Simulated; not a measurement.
Species: U III. Configuration: [Rn] 5f4 (the NIST ground configuration). Calculated with a radial shooting solver on a logarithmic mesh with Libxc functionals: scalar-relativistic Kohn-Sham, PBE, spin-unpolarised, spherical densities, finite nucleus; Fermi nuclear charge, rms radius 5.8571 fm.

Normalised radial functions P(r) = r R(r), r in bohr:

| r | 5p |
|---|---|
| 0.0005454 | 0.0020 |
| 0.0007332 | 0.0032 |
| 0.0009858 | 0.0052 |
| 0.001315 | 0.0082 |
| 0.001768 | 0.0131 |
| 0.002377 | 0.0210 |
| 0.003195 | 0.0333 |
| 0.004296 | 0.0525 |
| 0.005776 | 0.0815 |
| 0.007703 | 0.1225 |
| 0.01036 | 0.1807 |
| 0.01392 | 0.2546 |
| 0.01872 | 0.3349 |
| 0.02517 | 0.3957 |
| 0.03384 | 0.3897 |
| 0.04514 | 0.2629 |
| 0.06068 | -0.0194 |
| 0.08159 | -0.3746 |
| 0.1097 | -0.5604 |
| 0.1475 | -0.3009 |
| 0.1983 | 0.3525 |
| 0.2645 | 0.7982 |
| 0.3556 | 0.4242 |
| 0.478 | -0.6133 |
| 0.6427 | -1.3485 |
| 0.8641 | -1.1993 |
| 1.152 | -0.6112 |
| 1.549 | -0.1757 |
| 2.083 | -0.0268 |
| 2.801 | -0.0019 |
| 3.766 | 0.0000 |
| 5.063 | 0.0000 |

5p: eigenvalue -215.96 eV, 3 radial nodes at r = 0.0597, 0.171, 0.405 bohr, <r> = 0.752 bohr, 90 % of the charge inside 1.07 bohr.

The run behind this took 0.13 s on one thread (processor not recorded).
